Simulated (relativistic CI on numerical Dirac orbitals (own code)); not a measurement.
## Inner-shell lines of Hs79+

Calculated at this level of theory: Dirac-Coulomb-Breit CI, orbitals from a KLI potential per configuration, QED by a radiative potential, valence Slater integrals scaled by 0.85 (own radial code, finite nucleus).

Configurations in the expansion (outside the closed core 2s2 2p6 3s2 3p6 3d10): 1s2 4s, 1s 4s 4p, 1s 4s 5p, 1s 4p 5p, 1s2 4p, 1s 4p2. Levels of other configurations are missing.

The table holds the strongest lines. The upper levels have an inner-shell vacancy. Auger decay, open to those above the ionisation limit, is not computed, and radiative decays to configurations outside the model are missing too. Absolute energies can be off by a few tenths of a per cent, and at this charge the scaling can make term splittings too narrow, so close lines can change order. LS names give the leading component, which can be well under half, for lower levels too. Brackets number the levels in order of energy.

| λ (Å) | Upper | Lower | A (s⁻¹) | gA (s⁻¹) |
| --- | --- | --- | --- | --- |
| 0.072178 | 1s 4s 4p 4P°_3/2 [5] | 1s2 4s 2S_1/2 [1] | 2.94e+15 | 1.17e+16 |
| 0.0721766 | 1s 4p2 4P_1/2 [7] | 1s2 4p 2P°_1/2 [2] | 4.49e+15 | 8.99e+15 |
| 0.07217 | 1s 4p2 4P_3/2 [12] | 1s2 4p 2P°_3/2 [3] | 2.72e+15 | 1.09e+16 |
| 0.0721691 | 1s 4p2 2D_5/2 [13] | 1s2 4p 2P°_3/2 [3] | 2.97e+15 | 1.78e+16 |
| 0.0718393 | 1s 4p2 4P_3/2 [12] | 1s2 4p 2P°_1/2 [2] | 2.25e+15 | 9.00e+15 |
| 0.0718384 | 1s 4p2 2P_1/2 [14] | 1s2 4p 2P°_1/2 [2] | 7.32e+15 | 1.46e+16 |
| 0.0718335 | 1s 4s 4p 2P°_3/2 [9] | 1s2 4s 2S_1/2 [1] | 6.85e+15 | 2.74e+16 |
| 0.071831 | 1s 4p2 2D_3/2 [15] | 1s2 4p 2P°_1/2 [2] | 5.07e+15 | 2.03e+16 |
| 0.0718271 | 1s 4s 4p 2P°_1/2 [10] | 1s2 4s 2S_1/2 [1] | 7.20e+15 | 1.44e+16 |
| 0.0718269 | 1s 4p2 4P_5/2 [16] | 1s2 4p 2P°_3/2 [3] | 1.86e+15 | 1.12e+16 |
| 0.0718236 | 1s 4p2 2P_3/2 [17] | 1s2 4p 2P°_3/2 [3] | 1.10e+16 | 4.38e+16 |
| 0.0718196 | 1s 4p2 2S_1/2 [18] | 1s2 4p 2P°_3/2 [3] | 5.49e+15 | 1.10e+16 |
| 0.0709788 | 1s 4p 5p 2D_5/2 [33] | 1s2 4p 2P°_3/2 [3] | 1.36e+15 | 8.17e+15 |
| 0.070834 | 1s 4p 5p 2D_3/2 [30] | 1s2 4p 2P°_1/2 [2] | 1.81e+15 | 7.26e+15 |
| 0.0708336 | 1s 4p 5p 2P_1/2 [31] | 1s2 4p 2P°_1/2 [2] | 3.62e+15 | 7.23e+15 |
| 0.0708279 | 1s 4s 5p 2P°_3/2 [26] | 1s2 4s 2S_1/2 [1] | 2.30e+15 | 9.21e+15 |
| 0.0708275 | 1s 4p 5p 2D_3/2 [32] | 1s2 4p 2P°_1/2 [2] | 1.81e+15 | 7.23e+15 |
| 0.0708269 | 1s 4s 5p 2P°_1/2 [27] | 1s2 4s 2S_1/2 [1] | 3.60e+15 | 7.20e+15 |
| 0.07082 | 1s 4p 5p 2D_5/2 [40] | 1s2 4p 2P°_3/2 [3] | 2.86e+15 | 1.72e+16 |
| 0.0708172 | 1s 4p 5p 2P_3/2 [42] | 1s2 4p 2P°_3/2 [3] | 2.33e+15 | 9.33e+15 |

Run time: the calculation behind this took 0.21 s of wall time on one thread (processor not recorded).
